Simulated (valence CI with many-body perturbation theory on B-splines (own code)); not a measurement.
**E1 transitions of Cn¹⁰⁶⁺**

Method: relativistic CI+MBPT: four valence electrons over a frozen Dirac-Fock core [He], radial functions for each j: 11 s, 11 p, 10 d, 8 f, 5 g, 2 h, with the one-electron correlation potential Σ1 (screened to all orders), the two-electron term Σ2, the three-electron term Σ3, Breit, model QED; selected single and double excitations, second order for the rest, scaled by the run's own slope (own B-spline code, finite nucleus).

The last digits are not significant, and no measured levels were compared; by estimate large intervals hold to a few tenths of a per cent, small ones and those within an open d or f shell to about a per cent. Among the levels kept, up to 1900 cm⁻¹ of a level comes from second order outside the variational space, and about a tenth of that is noise between levels of different J, which matters for small intervals. The start configuration was taken from a lighter ion of the sequence.

Lines 151 to 200 of 589 in falling wavelength, among levels below 355360 × 10³ cm⁻¹, chosen from the strongest by gf and those to the six lowest levels. Wavelengths and rates use the calculated energies. Electric multipoles are in the length gauge, E1 and E2 with the static RPA response of the core. Weak lines are less certain than strong ones. Lines between different terms over intervals too small for the method are left out, as are lines whose strength nearly cancels. The highest levels of a list are the least certain.

Levels are named by their leading jj configuration (3d3/2^4 stands for four electrons in 3d with j = 3/2), which in mixed levels can hold well under half, so a name can repeat and another be missing. Letters in brackets count levels of one name in rising energy.

```
λ vac (nm)                           Upper                           Lower   A (s⁻¹)  S (a.u.) with core polarisation  S without
     2.162           (2p1/2^2 2p3/2^2) J=2      (2s 2p1/2 2p3/2^2) J=1 [a]  3.07e+10                         7.66e-04   7.67e-04
     2.147           (2p1/2^2 2p3/2^2) J=2      (2s 2p1/2 2p3/2^2) J=2 [b]  3.80e+10                         9.29e-04   9.30e-04
     2.132       (2p1/2^2 2p3/2 3p1/2) J=2  (2s 2p1/2 2p3/2 3p1/2) J=2 [b]  9.65e+09                         2.31e-04   2.31e-04
     2.120       (2p1/2^2 2p3/2 3p1/2) J=1  (2s 2p1/2 2p3/2 3p1/2) J=2 [b]  7.40e+10                         1.04e-03   1.04e-03
     2.016      (2s 2p1/2 2p3/2^2) J=2 [b]              (2s^2 2p3/2^2) J=2  3.06e+10                         6.18e-04   6.18e-04
     2.003      (2s 2p1/2 2p3/2^2) J=1 [a]              (2s^2 2p3/2^2) J=2  4.12e+10                         4.90e-04   4.91e-04
     1.991      (2s 2p1/2 2p3/2^2) J=1 [b]              (2s^2 2p3/2^2) J=2  4.12e+09                         4.82e-05   4.83e-05
     1.980             (2p1/2 2p3/2^3) J=1                (2s 2p3/2^3) J=2  7.50e+10                         8.61e-04   8.62e-04
     1.953             (2p1/2 2p3/2^3) J=2                (2s 2p3/2^3) J=2  4.82e+10                         8.87e-04   8.88e-04
     1.855          (2p1/2^2 2p3/2 3s) J=1     (2s 2p1/2 2p3/2 3s) J=2 [b]  1.02e+11                         9.68e-04   9.70e-04
     1.792           (2p1/2^2 2p3/2^2) J=0      (2s 2p1/2 2p3/2^2) J=1 [b]  2.70e+11                         7.65e-04   7.66e-04
     1.779       (2p1/2^2 2p3/2 3p1/2) J=2      (2s 2p1/2 2p3/2 3p1/2) J=3  1.60e+11                         2.22e-03   2.23e-03
     1.775          (2p1/2^2 2p3/2 3s) J=1     (2s 2p1/2 2p3/2 3s) J=1 [a]  2.28e+10                         1.89e-04   1.89e-04
     1.770          (2s 2p1/2^2 2p3/2) J=1          (2s^2 2p1/2 2p3/2) J=2  1.03e+11                         8.50e-04   8.51e-04
     1.749          (2s 2p1/2^2 2p3/2) J=1          (2s^2 2p1/2 2p3/2) J=1  2.14e+10                         1.69e-04   1.70e-04
     1.744          (2p1/2^2 2p3/2 3s) J=2         (2s 2p1/2 2p3/2 3s) J=3  1.11e+11                         1.45e-03   1.45e-03
     1.732       (2p1/2^2 2p3/2 3p1/2) J=2  (2s 2p1/2 2p3/2 3p1/2) J=2 [a]  1.65e+10                         2.12e-04   2.12e-04
     1.724       (2p1/2^2 2p3/2 3p1/2) J=1  (2s 2p1/2 2p3/2 3p1/2) J=2 [a]  6.40e+10                         4.86e-04   4.86e-04
     1.708       (2p1/2^2 2p3/2 3p1/2) J=1  (2s 2p1/2 2p3/2 3p1/2) J=1 [a]  2.72e+10                         2.00e-04   2.01e-04
     1.671          (2p1/2^2 2p3/2 3s) J=2     (2s 2p1/2 2p3/2 3s) J=2 [a]  2.05e+10                         2.36e-04   2.37e-04
     1.608           (2p1/2^2 2p3/2^2) J=2          (2s 2p1/2 2p3/2^2) J=3  1.88e+11                         1.93e-03   1.94e-03
     1.586          (2s 2p1/2^2 3d5/2) J=3          (2s 2p1/2^2 3p3/2) J=2  1.62e+12                         2.23e-02   2.23e-02
     1.572          (2s 2p1/2^2 3d5/2) J=2          (2s 2p1/2^2 3p3/2) J=1  1.56e+12                         1.50e-02   1.50e-02
     1.566          (2s^2 2p1/2 3d5/2) J=2          (2s^2 2p1/2 3p3/2) J=1  1.59e+12                         1.51e-02   1.51e-02
     1.559          (2s^2 2p1/2 3d5/2) J=3          (2s^2 2p1/2 3p3/2) J=2  1.74e+12                         2.28e-02   2.28e-02
     1.559          (2s^2 2p1/2 3d5/2) J=2          (2s^2 2p1/2 3p3/2) J=2  1.92e+11                         1.79e-03   1.79e-03
     1.538           (2p1/2^2 2p3/2^2) J=2      (2s 2p1/2 2p3/2^2) J=2 [a]  5.18e+10                         4.65e-04   4.66e-04
     1.538          (2s 2p1/2^2 3d5/2) J=2          (2s 2p1/2^2 3p3/2) J=2  1.87e+11                         1.68e-03   1.68e-03
    0.9812          (2s^2 2p1/2 4d5/2) J=2             (2s 2p1/2^2 4s) J=1  8.53e+10                         1.99e-04   1.99e-04
    0.9368  (2s 2p1/2 2p3/2 3p1/2) J=2 [b]             (2s 2p1/2^2 4s) J=1  1.19e+12                         2.41e-03   2.41e-03
    0.9070  (2s 2p1/2 2p3/2 3p1/2) J=2 [c]             (2s 2p1/2^2 4s) J=1  3.89e+11                         7.16e-04   7.16e-04
    0.8931          (2s^2 2p3/2 3p1/2) J=2             (2s^2 2p1/2 4s) J=1  4.59e+12                         8.07e-03   8.07e-03
    0.8889          (2s^2 2p3/2 3p1/2) J=1             (2s^2 2p1/2 4s) J=1  8.97e+11                         9.33e-04   9.33e-04
    0.8871          (2s^2 2p3/2 3p1/2) J=1             (2s^2 2p1/2 4s) J=0  1.81e+12                         1.88e-03   1.88e-03
    0.8857          (2s^2 2p1/2 4d3/2) J=1          (2s^2 2p1/2 4p1/2) J=0  2.03e+13                         2.09e-02   2.09e-02
    0.8811          (2s 2p1/2^2 4p3/2) J=1             (2s 2p1/2^2 4s) J=0  2.01e+13                         2.03e-02   2.03e-02
    0.8734          (2s 2p1/2^2 4d3/2) J=1          (2s 2p1/2^2 4p1/2) J=1  1.07e+13                         1.05e-02   1.05e-02
    0.8732          (2s 2p1/2^2 4d3/2) J=2          (2s 2p1/2^2 4p1/2) J=1  3.16e+13                         5.20e-02   5.20e-02
    0.8723          (2s 2p1/2^2 4d3/2) J=1          (2s 2p1/2^2 4p1/2) J=0  2.13e+13                         2.09e-02   2.09e-02
    0.8705          (2s^2 2p1/2 4d3/2) J=2          (2s^2 2p1/2 4p1/2) J=1  3.19e+13                         5.19e-02   5.19e-02
    0.8658          (2s 2p1/2^2 4p3/2) J=1             (2s 2p1/2^2 4s) J=1  1.06e+13                         1.01e-02   1.01e-02
    0.8637          (2s^2 2p1/2 4p3/2) J=1             (2s^2 2p1/2 4s) J=1  1.10e+13                         1.05e-02   1.05e-02
    0.8636          (2s^2 2p1/2 4d3/2) J=1          (2s^2 2p1/2 4p1/2) J=1  1.11e+13                         1.05e-02   1.05e-02
    0.8620          (2s^2 2p1/2 4p3/2) J=1             (2s^2 2p1/2 4s) J=0  2.20e+13                         2.08e-02   2.08e-02
    0.8598          (2s^2 2p1/2 4p3/2) J=2             (2s^2 2p1/2 4s) J=1  3.12e+13                         4.89e-02   4.89e-02
    0.8579          (2s 2p1/2^2 4p3/2) J=2             (2s 2p1/2^2 4s) J=1  3.49e+13                         5.43e-02   5.43e-02
    0.8376  (2s 2p1/2 2p3/2 3p1/2) J=1 [c]             (2s 2p1/2^2 4s) J=0  3.17e+12                         2.76e-03   2.76e-03
    0.8237  (2s 2p1/2 2p3/2 3p1/2) J=1 [c]             (2s 2p1/2^2 4s) J=1  1.67e+12                         1.38e-03   1.38e-03
    0.7739     (2s 2p1/2 2p3/2 3s) J=1 [a]             (2s^2 2p1/2 4s) J=1  3.43e+11                         2.36e-04   2.36e-04
    0.7725     (2s 2p1/2 2p3/2 3s) J=1 [a]             (2s^2 2p1/2 4s) J=0  6.98e+11                         4.76e-04   4.76e-04
```

Time and hardware: the run behind this took 3.1 min (wall time) on one thread of Arm Neoverse N1. The host was shared, so the time is rough.
